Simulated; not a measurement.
Reactions of CH₄ClFSn (`[F][SnH2][CH2]Cl`).

Calculated with an electronic-structure code (gas phase, PBE0-D4/def2-TZVP geometries, no zero-point term in ΔE). CBS: MP2 limit from def2 TZ/QZ plus the TZ coupled-cluster correction, frozen cores. This one scheme is used for every species. Functionals use def2-TZVPP. Elements past krypton have def2 core potentials. For Sb, Sn outer-core shells are correlated without core-valence functions, which leaves a few kJ/mol of doubt a bond. One conformer a species, not always the lowest. Close contacts that the SMILES don't draw, and that count in the energies: Cl···Al 2.56 Å in `[AlH2][SiH]([SiH3])CCl`; Cl···B 2.10 Å in `[BH2][SnH2][CH2]Cl`.

| reaction | ωB97X-V (kJ/mol) | HF/CBS(def2) (kJ/mol) | CCSD(T)/CBS(def2) (kJ/mol) |
| --- | --- | --- | --- |
| `[F][SnH2][CH2]Cl` + `FC[SiH2]CF` → `FC[SiH2][SnH2][F]` + `FCCCl` | -39 | -44 | -38 |
| `[F][SnH2][CH2]Cl` + `F[C](F)(F)[SnH3]` → `Cl[CH2][SnH3]` + `[F][SnH2][C](F)(F)F` | 13 | 14 | 14 |
| `[F][SnH2][CH2]Cl` + `[AlH2][SiH2][SiH3]` → `[AlH2][SiH]([SiH3])CCl` + `[F][SnH3]` | -28 | -11 | -22 |
| `[F][SnH2][CH2]Cl` + CH₄ → `[CH3][SnH2][CH2]Cl` + H–F | 89 | 104 | 74 |
| `[F][SnH2][CH2]Cl` + `B[Si](C)(C)F` → `[BH2][SnH2][CH2]Cl` + `C[Si](C)(F)F` | -123 | -89 | -137 |
| `[F][SnH2][CH2]Cl` + H₂O → `[OH][SnH2][F]` + `CCl` | -52 | -65 | -45 |
| `[F][SnH2][CH2]Cl` + BH₃ → `B[CH2][SnH2][F]` + HCl | -109 | -97 | -117 |
| `[F][SnH2][CH2]Cl` + `CC[SiH](O)O` → `C[CH2][SnH2][F]` + `O[SiH](O)CCl` | -4 | -5 | -6 |
| `[F][SnH2][CH2]Cl` + H₂ → `[CH3][SnH2][F]` + HCl | -99 | -117 | -100 |
| `[F][SnH2][CH2]Cl` + `[SiH3][SbH2]` → `ClC[SiH2][SbH2]` + `[F][SnH3]` | -12 | -9 | -7 |

Largest T1 diagnostic: 0.014, for `[OH][SnH2][F]`.

Wall-clock times of runs on species here (2 to 13 atoms): PBE0-D4/def2-TZVPP single point (29 runs), 0.05 to 6 s each on 2 to 4 threads; PBE0-D4/def2-TZVP vibrational analysis (21 runs), 0.15 s to 3.3 min each on 2 to 4 threads, plus one NVIDIA H100 GPU for one of the runs. They ran on various AMD EPYC, Arm Neoverse and Intel Xeon processors (where recorded). Some hosts and some GPUs were shared with other jobs. The program was a development build.
